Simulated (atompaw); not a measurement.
**Plane-wave convergence, PAW (atompaw) potential for Ra**

```
Element                 : radium (Ra)
Generator               : atompaw 4.2.0.5
Type                    : PAW
Functional              : PBEsol
Relativity              : scalar-relativistic
Frozen core             : [Rn]
Valence charge          : 2
Reference configuration : 6d0 7s2 7p0
Partial waves           : 7s (bound): rc 3.00 bohr; 7s channel at 2.1 Ry: rc 3.00 bohr; 7p (bound, empty): rc 3.00 bohr; 7p channel at 2.2 Ry: rc 3.00 bohr; 6d (bound, empty): rc 3.00 bohr; 6d channel at 1.5 Ry: rc 3.00 bohr
Local potential         : bessel scheme, radius 2.10 bohr
Core correction         : smooth core density matched at 2.55 bohr
Augmentation charge     : gaussian compensation charge, radius 2.20 bohr; PAW radius 3.00 bohr; waves and projectors: custom rrkj gramschmidtortho
```

The pseudo-atom Hamiltonian at the reference potential is diagonalised in spherical Bessel functions j_l(qr) that vanish at 20 bohr, with q² up to the cutoff. All-electron valence levels (Ry): 7s -0.2431, 7p -0.0727, 6d -0.0975.

Problem. How do the lowest levels (Ry) of each channel move with the cutoff, and are there ghosts?

Solution.

```
cutoff (Ry)     s #1     s #2     p #1     p #2     d #1    d #2    f #1  Σ f·Δε (mRy)
          8  -2.6837  -0.2374  -0.7068  -0.0569  -0.0964  0.0510  0.0858          11.4
         10  -3.4064  -0.2424  -1.0860  -0.0699  -0.0974  0.0509  0.0858           1.4
         12  -3.6172  -0.2430  -1.2173  -0.0721  -0.0975  0.0508  0.0858           0.2
         15  -3.6569  -0.2430  -1.2536  -0.0725  -0.0975  0.0508  0.0858           0.2
         18  -3.6610  -0.2430  -1.2545  -0.0725  -0.0975  0.0508  0.0858           0.1
        400  -3.6611  -0.2431  -1.2548  -0.0726  -0.0975  0.0508  0.0858           0.0
```

Result: ghost states, extra bound levels that the all-electron valence spectrum of the same l lacks: s at -49.8 eV, p at -17.1 eV (a true bound ghost makes a file unfit for plane-wave use); 10 mRy is reached at 10 Ry and 1 mRy at 12 Ry.

Cost: the atompaw run behind this took 14 s on one thread (processor not recorded).
